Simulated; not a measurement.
Mulliken charges of C$_{2}$H$_{4}$GeO, SMILES `OC#[C][GeH3]` from r2SCAN/def2-TZVPP (PBE0-D4/def2-TZVP geometry).

| atom | x (Å) | y (Å) | z (Å) | charge (e) |
| --- | --- | --- | --- | --- |
| O1 | 2.647 | 0.986 | 0.036 | -0.283 |
| C2 | 1.433 | 0.526 | 0.014 | 0.123 |
| C3 | 0.329 | 0.042 | -0.043 | -0.247 |
| Ge4 | -1.399 | -0.710 | -0.126 | 0.196 |
| H5 | 2.679 | 1.828 | 0.507 | 0.249 |
| H6 | -2.404 | 0.288 | 0.466 | -0.014 |
| H7 | -1.761 | -1.001 | -1.590 | -0.012 |
| H8 | -1.433 | -2.015 | 0.682 | -0.013 |

**Question.** By hand: the dipole of these point charges (1 e Å = 4.8032 D).

**Answer.** Σ q r = (-0.188, 0.125, 0.107) e Å, of length 0.250 e Å = 1.20 D.

**Question.** How does the dipole of the full density compare? (Estimate.)

**Answer.** The program gave: (0.139, 0.352, 0.172) e Å, 2.00 D; the point charges give 0.60 times that, at 70° from its direction.

Point charges leave out the atoms' own dipoles, such as those of lone pairs, and Mulliken's split depends on the basis, so the two needn't agree.

Wall-clock times of runs on this molecule (8 atoms): PBE0-D4/def2-TZVPP single point, 3.2 s; PBE0-D4/def2-TZVP relaxation, 25 s; PBE0-D4/def2-TZVP vibrational analysis, 2.1 min. They ran on 2 threads of Arm Neoverse V2. The hosts were shared with other jobs. The program was a development build.
